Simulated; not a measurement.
Results of a calculation; reference values are marked as such.
Ionisation ladder of actinium, from Ac66+ to Ac87+. Each ion is in the ground configuration listed by NIST, and IE = E(next ion) - E(this ion). Code: a radial shooting solver on a logarithmic mesh with Libxc functionals. Model: Dirac Kohn-Sham, relativistic LDA (MacDonald-Vosko exchange, VWN5 correlation), spin-unpolarised, spherical densities, finite nucleus; open shells fill j = l - 1/2 first; Fermi nuclear charge, rms radius 5.6697 fm.

species  configuration  E (hartree)  IE, Delta-SCF (eV)  -e(HOMO) (eV)   HOMO  IE, NIST (eV)    kind  error (eV)
Ac66+         [Ar] 3d5  -21195.1871              7595.5         7510.4  3d5/2           7600  theory        -4.5
Ac67+         [Ar] 3d4  -20916.0588              7949.2         7860.6  3d3/2           7950  theory        -0.8
Ac68+         [Ar] 3d3  -20623.9317              8127.3         8038.0  3d3/2           8120  theory        +7.3
Ac69+         [Ar] 3d2  -20325.2579              8306.9         8216.9  3d3/2           8310  theory        -3.1
Ac70+         [Ar] 3d1  -20019.9861              8487.8         8397.1  3d3/2           8480  theory        +7.8
Ac71+             [Ar]  -19708.0665              8971.3         8893.9  3p3/2           8970  theory        +1.3
Ac72+     [Ne] 3s2 3p5  -19378.3771              9126.4         9048.8  3p3/2           9120  theory        +6.4
Ac73+     [Ne] 3s2 3p4  -19042.9866              9282.0         9204.2  3p3/2           9290  theory        -8.0
Ac74+     [Ne] 3s2 3p3  -18701.8799              9437.8         9359.9  3p3/2           9440  theory        -2.2
Ac75+     [Ne] 3s2 3p2  -18355.0486             10496.4        10409.8  3p1/2          10480  theory       +16.4
Ac76+     [Ne] 3s2 3p1  -17969.3148             10669.3        10582.9  3p1/2          10660  theory        +9.3
Ac77+         [Ne] 3s2  -17577.2248             11038.2        10959.6  3s1/2          11030  theory        +8.2
Ac78+         [Ne] 3s1  -17171.5802             11190.4        11116.0  3s1/2          11200  theory        -9.6
Ac79+             [Ne]  -16760.3392               23468          23259  2p3/2          23480  theory       -12.1
Ac80+     [He] 2s2 2p5  -15897.9111               23886          23677  2p3/2          23890  theory        -4.1
Ac81+     [He] 2s2 2p4  -15020.1194               24306          24096  2p3/2          24340  theory       -34.3
Ac82+     [He] 2s2 2p3  -14126.9016               24727          24516  2p3/2          24760  theory       -33.4
Ac83+     [He] 2s2 2p2  -13218.2160               28650          28396  2p1/2          28610  theory       +40.3
Ac84+     [He] 2s2 2p1  -12165.3380               29159          28905  2p1/2          29160  theory        -0.6
Ac85+         [He] 2s2  -11093.7517               29861          29662  2s1/2          29850  theory       +11.1
Ac86+         [He] 2s1   -9996.3765               30241          30057  2s1/2        30293.1  theory       -52.4
Ac87+             [He]   -8885.0519              119989         119069  1s1/2         119946  theory       +43.4

Reference values: NIST Atomic Spectra Database (exp. = measured, semi-emp. = semi-empirical, theory = theoretical value adopted there). Errors are taken from the NIST values before rounding. The ionisation energy per charge of the ion left behind rises most, in proportion, at Ac87+ ([He]), from 347.59 to 1363.5 eV. Spin polarisation and multiplet splitting are left out, so open shells lie too high by an amount that depends on their filling.

Beside tabulated values, note that spin-unpolarised runs miss the spin-polarisation part of the exchange energy of open shells.

Cost: 23 timed runs behind this needed 0.01 to 0.06 s of wall time each (median 0.03 s), on one thread (processor not recorded).
